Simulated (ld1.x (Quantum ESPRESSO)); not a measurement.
## Sb (Z = 51): excitation energies, all-electron against ultrasoft

| Property | Result |
| --- | --- |
| Element | Sb |
| Generator | ld1.x (Quantum ESPRESSO) 7.5 |
| Type | ultrasoft |
| Functional | PBE |
| Relativity | scalar-relativistic |
| Frozen core | [Kr] 4d10 |
| Valence charge | 5 |
| Reference configuration | 5s2 5p3 |
| Partial waves | 5s (bound): rcut 1.45, rcutus 1.80 bohr; 5s channel at 0.6 Ry: rcut 1.45, rcutus 1.80 bohr; 5p (bound): rcut 1.75, rcutus 2.15 bohr; 5p channel at 2.6 Ry: rcut 1.75, rcutus 2.15 bohr; 5d channel at 0.3 Ry: rcut 1.65, rcutus 2.15 bohr |
| Local potential | all-electron potential smoothed inside 1.90 bohr (lloc = -1) |
| Core correction | none |
| Augmentation charge | built from norm-conserving waves at rcut, not smoothed further |

Energies are relative to the spin-unpolarised reference configuration 5s2 5p3; without spin polarisation the order of configurations can differ from experiment.

| valence configuration | charge | ΔE all-electron (eV) | error AE − PS (meV) |
| --- | --- | --- | --- |
| 5s2 5p2 | +1 | 8.317 | -5.0 |
| 5s2 5p1 | +2 | 24.285 | -20 |
| 5s2 5p0 | +3 | 48.698 | -13 |
| 5s1 5p0 | +4 | 92.991 | +115 |
| 5s2 5p2.5 | +0.5 | 3.262 | -1.3 |
| 5s2 5p3.3 | -0.3 | -1.159 | +0.1 |
| 5s0 5p5 | 0 | 16.431 | +130 |

Run time: the calculation behind this took 1.2 s (wall time) on one thread (processor not recorded).
